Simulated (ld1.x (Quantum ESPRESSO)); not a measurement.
How hard is this U (Z = 92) PAW potential?

```
Element                 : uranium (U)
Generator               : ld1.x (Quantum ESPRESSO) 7.5
Type                    : PAW
Functional              : PBE
Relativity              : scalar-relativistic
Frozen core             : [Xe] 4f14 5d10
Valence charge          : 14
Reference configuration : 5f3 6s2 6p6 6d1 7s2 7p0
Partial waves           : 6s (bound): rcut 2.00, rcutus 2.60 bohr; 7s (bound): rcut 2.00, rcutus 2.60 bohr; 6p (bound): rcut 2.75, rcutus 2.95 bohr; 7p (bound, empty): rcut 2.75, rcutus 2.95 bohr; 6d (bound): rcut 2.80, rcutus 3.60 bohr; 6d channel at 0.5 Ry: rcut 2.80, rcutus 3.60 bohr; 5f (bound): rcut 1.60, rcutus 1.80 bohr; 5f channel at 0.45 Ry: rcut 1.60, rcutus 1.80 bohr
Local potential         : all-electron potential smoothed inside 3.45 bohr (lloc = -1)
Core correction         : Bessel-smoothed model core, default radius (core density twice the valence density)
Augmentation charge     : BESSEL, radius 1.75 bohr
```

The pseudo-atom Hamiltonian at the reference potential is diagonalised in spherical Bessel functions j_l(qr) that vanish at 20 bohr, with q² up to the cutoff. All-electron valence levels (Ry): 6s -3.5175, 7s -0.3112, 6p -1.7080, 7p -0.0845, 6d -0.1709, 5f -0.2456.

**Question.** How do the lowest levels (Ry) of each channel move with the cutoff, and are there ghosts?

**Answer.**

```json
{"cutoff (Ry)": "8", "s #1": "-3.5163", "s #2": "-0.2901", "p #1": "-1.7055", "p #2": "-0.0706", "p #3": "0.0557", "d #1": "-0.1708", "d #2": "0.0484", "f #1": "0.0933", "Σ f·Δε (mRy)": "1077.2"}
{"cutoff (Ry)": "15", "s #1": "-3.5174", "s #2": "-0.3108", "p #1": "-1.7079", "p #2": "-0.0842", "p #3": "0.0500", "d #1": "-0.1710", "d #2": "0.0483", "f #1": "0.0929", "Σ f·Δε (mRy)": "1017.6"}
{"cutoff (Ry)": "25", "s #1": "-3.5175", "s #2": "-0.3112", "p #1": "-1.7080", "p #2": "-0.0844", "p #3": "0.0500", "d #1": "-0.1710", "d #2": "0.0483", "f #1": "-0.0789", "Σ f·Δε (mRy)": "500.5"}
{"cutoff (Ry)": "45", "s #1": "-3.5175", "s #2": "-0.3113", "p #1": "-1.7080", "p #2": "-0.0844", "p #3": "0.0499", "d #1": "-0.1710", "d #2": "0.0483", "f #1": "-0.2446", "Σ f·Δε (mRy)": "3.3"}
{"cutoff (Ry)": "60", "s #1": "-3.5175", "s #2": "-0.3113", "p #1": "-1.7080", "p #2": "-0.0844", "p #3": "0.0499", "d #1": "-0.1710", "d #2": "0.0483", "f #1": "-0.2451", "Σ f·Δε (mRy)": "1.7"}
{"cutoff (Ry)": "90", "s #1": "-3.5175", "s #2": "-0.3113", "p #1": "-1.7080", "p #2": "-0.0844", "p #3": "0.0499", "d #1": "-0.1710", "d #2": "0.0483", "f #1": "-0.2456", "Σ f·Δε (mRy)": "0.3"}
{"cutoff (Ry)": "400", "s #1": "-3.5175", "s #2": "-0.3113", "p #1": "-1.7080", "p #2": "-0.0844", "p #3": "0.0499", "d #1": "-0.1710", "d #2": "0.0483", "f #1": "-0.2457", "Σ f·Δε (mRy)": "0.0"}
```

Result: no extra level below or beside the all-electron valence levels (s, p, d, f tested); 10 mRy is reached at 40 Ry and 1 mRy at 70 Ry.

1 of 7 tests not solved or not reliable.

Time and hardware: the calculation behind this took 4.3 s on one thread (processor not recorded).
